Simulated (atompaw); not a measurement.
How hard is this C PAW (atompaw) potential?

| Property | Result |
| --- | --- |
| Element | carbon (C) |
| Generator | atompaw 4.2.0.5 |
| Type | PAW |
| Functional | PBE |
| Relativity | non-relativistic |
| Frozen core | [He] |
| Valence charge | 4 |
| Reference configuration | 2s2 2p2 |
| Partial waves | 2s (bound): rc 1.10 bohr; 2s channel at 3.9 Ry: rc 1.10 bohr; 2p (bound): rc 2.65 bohr; 2p channel at 2.25 Ry: rc 2.65 bohr; 3d channel at -0.15 Ry: rc 2.65 bohr; 3d channel at 1.9 Ry: rc 2.65 bohr |
| Local potential | vpsmatchnc scheme with l = 3 at 0.5 Ry, radius 2.35 bohr |
| Core correction | smooth core density matched at 2.05 bohr |
| Augmentation charge | sinc compensation charge, radius 2.10 bohr; PAW radius 2.65 bohr; waves and projectors: custom polynom vanderbiltortho |

The pseudo-atom Hamiltonian at the reference potential is diagonalised in spherical Bessel functions j_l(qr) that vanish at 20 bohr, with q² up to the cutoff. All-electron valence levels (Ry): 2s -1.0098, 2p -0.3887.

Problem. How do the lowest levels (Ry) of each channel move with the cutoff, and are there ghosts?

Solution.

```csv
cutoff (Ry),s #1,s #2,p #1,d #1,d #2,f #1,f #2,Σ f·Δε (mRy)
8,-2.6308,-0.0604,-0.3846,0.0725,0.1709,0.1168,0.2520,1907.1
10,-4.5810,-0.1407,-0.3882,0.0725,0.1709,0.1168,0.2520,1739.3
12,-12.0751,-0.4719,-0.3884,0.0725,0.1709,0.1168,0.2520,1076.5
18,-70.5581,-0.9232,-0.3886,0.0725,0.1709,0.1168,0.2520,173.3
21,-93.6878,-0.9668,-0.3887,0.0725,0.1709,0.1168,0.2520,86.0
25,-107.5981,-0.9884,-0.3887,0.0725,0.1709,0.1168,0.2520,42.9
30,-116.2869,-1.0025,-0.3887,0.0725,0.1709,0.1168,0.2520,14.7
35,-118.7181,-1.0075,-0.3887,0.0725,0.1709,0.1168,0.2520,4.7
45,-119.3836,-1.0095,-0.3887,0.0725,0.1709,0.1168,0.2520,0.6
50,-119.4013,-1.0097,-0.3887,0.0725,0.1709,0.1168,0.2520,0.3
55,-119.4034,-1.0097,-0.3887,0.0725,0.1709,0.1168,0.2520,0.2
400,-119.6855,-1.0098,-0.3887,0.0725,0.1709,0.1168,0.2520,0.0
```

Result: ghost state, extra bound levels that the all-electron valence spectrum of the same l lacks: s at -1628.4 eV (a true bound ghost makes a file unfit for plane-wave use); 10 mRy is reached at 35 Ry and 1 mRy at 45 Ry.

The atompaw run behind this needed 0.53 s of wall time on one thread (processor not recorded).
